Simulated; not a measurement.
Values are calculated unless marked as measured or tabulated.
Species: the molybdenum ion Mo4+. Configuration: [Ar] 3d10 4s1.5 4p6 4d2 5p0.5 (fractional occupations, a model configuration). Level of theory: scalar-relativistic Kohn-Sham, LDA (Slater exchange, Perdew-Zunger correlation), spin-polarised, spherical densities, finite nucleus; open shells are filled with parallel spins first (spin-orbit coupling, left out, can overturn this in heavy ions); Fermi nuclear charge, rms radius 4.4091 fm (a radial shooting solver on a logarithmic mesh with Libxc functionals).

Local quantities along the radius. ELF = 1/(1 + alpha^2) is the electron localisation function; alpha = (tau - tau_W)/tau_unif compares the Pauli kinetic energy density with that of the uniform gas (summed over spins). tau is taken from the large components.

```
   r/bohr * ELF (the largest magnitude, 1, reaches the edge; | marks zero)
 0.001198 |                                                      *
 0.001585 |                                                      *
 0.002114 |                                                      *
 0.002797 |                                                      *
 0.003701 |                                                      *
 0.004936 |                                                      *
 0.006531 |                                                      *
 0.008711 |                                                      *
  0.01153 |                                                      *
  0.01525 |                                                      *
  0.02034 |                                                    *
  0.02691 |                                                *
  0.03561 |                                  *
   0.0475 |                  *
  0.06284 |                   *
  0.08315 |                                 *
   0.1109 |                                         *
   0.1467 |                                   *
   0.1957 |                *
    0.259 |                      *
   0.3426 |                                       *
    0.457 |                                        *
   0.6046 |                   *
      0.8 |            *
    1.067 |                                      *
    1.412 |                                      *
    1.868 |                *
    2.491 |    *
    3.297 |    *
    4.397 | *
    5.818 *
```

On this mesh the ELF has minima near r = 0.054, 0.22, 0.70 bohr, which separate the shells, and maxima near 0.11 (0.77), 0.40 (0.78), 1.2 (0.77).

Run time: the calculation behind this took 0.22 s of wall time on one thread (processor not recorded).
